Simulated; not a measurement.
Compare A (`CC1(F)C=C1[SiH3]`) with its isomer B (`C=C1CC1(F)[SiH3]`).

Program: an electronic-structure code. Geometries: PBE0-D4/def2-TZVP. ΔE: electronic, gas phase. CCSD(T)/CBS adds triple-zeta CCSD(T) − MP2 to the extrapolated MP2 energy (def2 sets, frozen cores). Functionals use def2-TZVPP. B3LYP here is the variant with VWN-RPA as its local correlation; programs differ in this.

(1) Which isomer does CCSD(T)/CBS put lower? Give the gap. (Best estimate.)

(2) Give E(B) − E(A) in kJ/mol with ωB97M-V, CCSD(T)/def2-TZVPP, B3LYP-D4, PBE0-D4, MP2/def2-TZVPP, CCSD/def2-TZVPP, PBE-D4. (Best estimate.)

Largest T1 diagnostic: 0.012.

## Answers

(1) Computed: A, by 18.1 kJ/mol.

(2) The calculation gave: ωB97M-V 15.0, CCSD(T)/def2-TZVPP 16.5, B3LYP-D4 10.7, PBE0-D4 12.8, MP2/def2-TZVPP 23.7, CCSD/def2-TZVPP 16.6, PBE-D4 9.6. None reverses the order clearly.

Wall times of runs on species here: CCSD(T)/def2-TZVPP single point (2 runs), 7.9 to 14 min each. They ran on 4 threads of Arm Neoverse V2 or Intel Xeon at 2.6 GHz. Shared hosts; development build.
